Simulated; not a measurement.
Mo II, 41 electrons, occupied as [Kr] 4d5.

Method: Dirac Kohn-Sham, PBE, spin-unpolarised, spherical densities, finite nucleus; open shells fill j = l - 1/2 first; Fermi nuclear charge, rms radius 4.4091 fm; computed with a radial shooting solver on a logarithmic mesh with Libxc functionals.

Energy parts (eV):
| part | energy |
|---|---|
| total | -110176.387 |
| kinetic | 114241.488 |
| electron-nucleus | -265931.157 |
| Hartree | 44875.536 |
| exchange-correlation | -3362.253 |

Orbitals (lengths in bohr, moments of r in powers of bohr; <r^-3> diverges for s and p1/2; r(90%) holds 90 % of the orbital's charge):
orbital,occ.,eigenvalue (eV),<r^-3>,r(90%),small-component weight
1s1/2,2,-19819.09,-,0.0630,2.35e-02
2s1/2,2,-2804.142,-,0.237,4.81e-03
2p1/2,2,-2580.180,-,0.214,4.82e-03
2p3/2,4,-2473.617,2397,0.220,4.66e-03
3s1/2,2,-482.7657,-,0.634,1.28e-03
3p1/2,2,-397.5352,-,0.640,1.23e-03
3p3/2,4,-379.9918,399.9,0.656,1.19e-03
3d3/2,4,-229.3403,58.32,0.661,1.07e-03
3d5/2,6,-226.0192,55.60,0.666,1.06e-03
4s1/2,2,-70.9648,-,1.62,2.87e-04
4p1/2,2,-46.8579,-,1.81,2.40e-04
4p3/2,4,-44.3863,56.37,1.86,2.30e-04
4d3/2,4,-10.4742,3.899,3.06,1.11e-04
4d5/2,1,-10.2600,3.673,3.10,1.09e-04
5s1/2,0,-9.8015,-,4.82,3.65e-05
5p1/2,0,-6.0098,-,6.13,2.26e-05
5p3/2,0,-5.8360,3.982,6.26,2.17e-05

The highest occupied level is 4d5/2 at -10.260 eV. The density falls to 0.001 e/bohr^3 at r = 4.00 bohr. The electron density at the nucleus is 9.086e+04 e/bohr^3. For comparison, the ionisation energy in NIST's Atomic Spectra Database is 16.2 eV (semi-empirical). In exact Kohn-Sham theory the highest level is minus the ionisation energy, but local and semilocal functionals leave it too shallow, through self-interaction and a potential that decays too fast; potentials with the right tail come closer. Summed over all electrons, <r^2> = 39.25 bohr^2, which gives a Langevin (diamagnetic) susceptibility term of -31.1 x 10^-6 cm^3/mol.

Beside tabulated values, note that spin-unpolarised runs miss the spin-polarisation part of the exchange energy of open shells.

Time and hardware: the run behind this took 0.13 s (wall time) on one thread (processor not recorded).
